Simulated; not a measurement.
All-electron atom: Cl+ in [Ne] 3s2 3p4.

All-electron calculation, scalar-relativistic Kohn-Sham, r2SCAN, spin-polarised, spherical densities, finite nucleus; open shells are filled with parallel spins first; meta-GGA in the generalised Kohn-Sham scheme; Fermi nuclear charge, rms radius 3.3654 fm. Program: a radial shooting solver on a logarithmic mesh with Libxc functionals.

Energy parts (eV):
total: -12547.555
kinetic: 12605.354
electron-nucleus: -29730.464
Hartree: 5337.170
exchange-correlation: -759.616

Orbitals (lengths in bohr, moments of r in powers of bohr; r(max) is where P^2 peaks; r(90%) holds 90 % of the orbital's charge):
| orbital | occ. | eigenvalue (eV) | r(90%) | r(max) | <r^2> | <r^4> |
|---|---|---|---|---|---|---|
| 1s up | 1 | -2778.982 | 0.162 | 0.05948 | 0.01114 | 0.0003215 |
| 1s down | 1 | -2778.469 | 0.162 | 0.05948 | 0.01114 | 0.0003212 |
| 2s up | 1 | -270.7801 | 0.691 | 0.3610 | 0.2325 | 0.09769 |
| 2s down | 1 | -270.5085 | 0.691 | 0.3613 | 0.2324 | 0.09716 |
| 2p up | 3 | -207.7123 | 0.673 | 0.3017 | 0.2054 | 0.09039 |
| 2p down | 3 | -207.1490 | 0.673 | 0.3021 | 0.2053 | 0.08975 |
| 3s up | 1 | -34.2649 | 2.24 | 1.268 | 2.559 | 10.68 |
| 3s down | 1 | -31.2849 | 2.28 | 1.272 | 2.631 | 11.45 |
| 3p up | 3 | -20.8749 | 2.60 | 1.387 | 3.336 | 19.38 |
| 3p down | 1 | -18.0976 | 2.69 | 1.399 | 3.533 | 22.43 |

The highest occupied level is 3p down at -18.098 eV. Summed over all electrons, <r^2> = 20.45 bohr^2, which gives a Langevin (diamagnetic) susceptibility term of -16.2 x 10^-6 cm^3/mol. Spin moment in Bohr magnetons: 2. For comparison, the ionisation energy in NIST's Atomic Spectra Database is 23.814 eV (measured). In exact Kohn-Sham theory the highest level is minus the ionisation energy, but local and semilocal functionals leave it too shallow, through self-interaction and a potential that decays too fast; potentials with the right tail come closer. The electron density at the nucleus is 3602 e/bohr^3 (large components only). The spin density at the nucleus is 0.2272 e/bohr^3 (1s -0.3870, 2s 0.3644, 3s 0.2499).

Time and hardware: the calculation behind this took 0.17 s of wall time on one thread (processor not recorded).
